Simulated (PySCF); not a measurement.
Finite-field polarisability of Ar²⁺ (argon, charge +2)

[Ne] 3s2 3p4, high-spin 3P determinant. Calculation: PySCF 2.14, in dyall-av3z; scalar relativity by spin-free X2C-1e. Frozen: [Ne]. Energy changes in a uniform field (μhartree):

| axis | F (au) | HF | MP2 | CCSD | CCSD(T) |
| --- | --- | --- | --- | --- | --- |
| x | 0.0065 | -101.189 | -99.845 | -99.371 | -99.340 |
| x | 0.013 | -404.776 | -399.402 | -397.510 | -397.387 |
| y | 0.0066 | -99.977 | -100.066 | -99.933 | -100.007 |
| y | 0.0132 | -399.957 | -400.314 | -399.786 | -400.079 |

By symmetry the remaining axis equals x.

Derive α along x at CCSD(T) from the two fields.

With ΔE = −αF²/2 − γF⁴/24, α = −(16 ΔE(F) − ΔE(2F))/(6F²) = 4.702 bohr³.

And the mean polarisability at each level?

The components xx, yy, zz at CCSD(T) are 4.702, 4.591, 4.702, the third axis being equal by symmetry to one of the two computed. Means: HF 4.723, MP2 4.682, CCSD 4.665, CCSD(T) 4.665 bohr³.
